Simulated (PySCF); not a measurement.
F3Ge, charge +1, singlet, geometry from GFN2-xTB (a state made from the parent by changing its charge); MN15/STO-3G (PySCF).

The PySCF input:
```python
from pyscf import gto, scf, dft

mol = gto.Mole()
mol.atom = '''
    F    -1.06955497   -1.29731150    0.03732072
    Ge    0.00000000    0.00000000   -0.00000000
    F     1.65849644   -0.27790088   -0.02276996
    F    -0.58894146    1.57521237   -0.01455076
'''
mol.basis = 'sto-3g'
mol.charge = 1
mol.verbose = 4
mol.build()

mf = dft.RKS(mol)
mf.xc = 'mn15'
mf.grids.level = 5
mf.kernel()
mf.analyze()
```

Write the output that PySCF gives for this input, abridged.


```
PySCF version 2.14.0

[INPUT] verbose = 4
[INPUT] num. atoms = 4
[INPUT] num. electrons = 58
[INPUT] charge = 1
[INPUT] spin (= nelec alpha-beta = 2S) = 0
[INPUT] symmetry False subgroup None
[INPUT] Mole.unit = angstrom
[INPUT] Symbol           X                Y                Z      unit          X                Y                Z       unit  Magmom
[...]
nuclear repulsion = 316.006300578214
number of shells = 17
number of NR pGTOs = 99
number of NR cGTOs = 33
basis = sto-3g
ecp = {}

******** <class 'pyscf.dft.rks.RKS'> ********
method = RKS
initial guess = minao
damping factor = 0
level_shift factor = 0
DIIS = <class 'pyscf.scf.diis.CDIIS'>
diis_start_cycle = 1
diis_space = 8
diis_damp = 0
SCF conv_tol = 1e-09
SCF conv_tol_grad = None
SCF max_cycles = 50
direct_scf = True
direct_scf_tol = 1e-13
XC library pyscf.dft.libxc version 7.1.2
    S. Lehtola, C. Steigemann, M. J. T. Oliveira, and M. A. L. Marques,  SoftwareX 7, 1–5 (2018)
XC functionals = mn15
    H. S. Yu, X. He, S. L. Li, and D. G. Truhlar,  Chem. Sci. 7, 5032–5051 (2016)
    H. S. Yu, X. He, S. L. Li, and D. G. Truhlar,  Chem. Sci. 7, 5032–5051 (2016)
radial grids:
    Treutler-Ahlrichs [JCP 102, 346 (1995); DOI:10.1063/1.469408] (M4) radial grids

becke partition: Becke, JCP 88, 2547 (1988); DOI:10.1063/1.454033
pruning grids: <function nwchem_prune>
grids dens level: 5
symmetrized grids: False
atomic radii adjust function: <function treutler_atomic_radii_adjust>
small_rho_cutoff = 0
Set gradient conv threshold to 3.16228e-05
Initial guess from minao.
tot grids = 176376
init E= -2342.56435872718
[...]
cycle= 1 E= -2344.37587871621  delta_E= -1.81  |g|= 0.455  |ddm|= 2.64
[...]
cycle= 2 E= -2344.40655297693  delta_E= -0.0307  |g|= 0.422  |ddm|= 1.43
[...]
cycle= 3 E= -2344.47619344609  delta_E= -0.0696  |g|= 0.0552  |ddm|= 0.687
[...]
cycle= 4 E= -2344.47704175967  delta_E= -0.000848  |g|= 0.0038  |ddm|= 0.0687
[...]
cycle= 5 E= -2344.4770474045  delta_E= -5.64e-06  |g|= 0.000504  |ddm|= 0.00925
[...]
cycle= 6 E= -2344.47704750617  delta_E= -1.02e-07  |g|= 3.5e-05  |ddm|= 0.000955
[...]
cycle= 7 E= -2344.47704750616  delta_E= 9.09e-12  |g|= 3.97e-05  |ddm|= 0.000113
[...]
cycle= 8 E= -2344.47704750678  delta_E= -6.14e-10  |g|= 1.03e-06  |ddm|= 6.05e-05
[...]
Extra cycle  E= -2344.47704750678  delta_E= -4.09e-12  |g|= 1.32e-06  |ddm|= 3.55e-06
converged SCF energy = -2344.47704750678
**** SCF Summaries ****
Total Energy =                       -2344.477047506779854
Nuclear Repulsion Energy =             316.006300578214393
One-electron Energy =                -3903.001185754349535
Two-electron Energy =                 1242.517837669355231
Two-electron Coulomb Energy =         1349.996035748135682
DFT Exchange-Correlation Energy =     -107.478198078780423
HOMO-LUMO gap [eV] =                     9.003676938514834
**** MO energy ****
[...]
 ** Mulliken pop on meta-lowdin orthogonal AOs  **
 ** Mulliken pop  **
[...]
 ** Mulliken atomic charges  **
charge of    0F =     -0.01852
charge of    1Ge =      1.05557
charge of    2F =     -0.01853
charge of    3F =     -0.01852

WARN: System has nonzero charge 1; the dipole moment is origin-dependent.
Location of origin: [0. 0. 0.]

Dipole moment(X, Y, Z, Debye): -0.00002,  0.00003,  0.00001
```
